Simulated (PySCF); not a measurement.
# Substituent effects on chemical shifts

Parent skeleton `[O:1]=[c:2]1[cH:3][cH:4][cH:5][cH:6][o:7]1`; one hydrogen on atom 6 is replaced by X. Hydrogens on one atom are averaged.

PySCF calculation with PBE0/pcSseg-1 with gauge-including orbitals and geometry: GFN2-xTB; relativity neglected, one conformer, no solvent model, averaged over atoms made equivalent by symmetry, fast rotation or ring inversion.

Shifts are taken against calculated references (same method and geometry level): $^{17}$O against H2O; TMS for $^{13}$C, $^{1}$H.

Parent (X = H): O1 429.5, C2 163.4, C3 123.9, C4 148.7, C5 110.2, C6 161.7, O7 310.9, H(C3) 6.42, H(C4) 7.40 ppm. Effects are Δδ = δ(X) − δ(H), positive for deshielding.

Problem. Give Δδ (ppm) for X = iPr, C2H5, CH2OCH3, CH=NMe.

Solution. 
```
      X              SMILES    O1    C2    C3    C4    C5     C6    O7  H(C3)  H(C4)
    iPr   CC(C)c1cccc(=O)o1  -7.0  +0.8  -4.0  +1.3  -4.3  +19.3  -2.0  -0.19  -0.07
   C2H5      CCc1cccc(=O)o1  -6.2  +0.8  -4.2  +1.0  -3.7  +16.5  +4.5  -0.19  -0.07
CH2OCH3     COCc1cccc(=O)o1  -7.4  +0.1  -4.2  +1.0  -4.5  +11.3  -6.6  -0.18  +0.04
 CH=NMe  C/N=C/c1cccc(=O)o1  -5.9  -0.2  +1.1  +0.4  -1.0   +5.1  -5.6  +0.04  +0.12
```

Problem. Which position responds most, and to which substituents?

Solution. C6: from +5.1 ppm with CH=NMe to +19.3 ppm with iPr.

Unscaled 17O shifts of doubly bonded oxygen tend to come out too high, by tens of ppm or more. Experimental scales use liquid or dissolved standards, which lie at an offset from isolated H2O (liquid H2O: subtract about 36 ppm).

Time and hardware: 5 timed runs behind this (PBE0/pcSseg-1 NMR shielding; inputs of 11 to 20 atoms) took 9.2 to 44 s of wall time each (median 38 s), on one thread of Arm Neoverse V1 (where recorded). Some hosts were shared with other jobs.
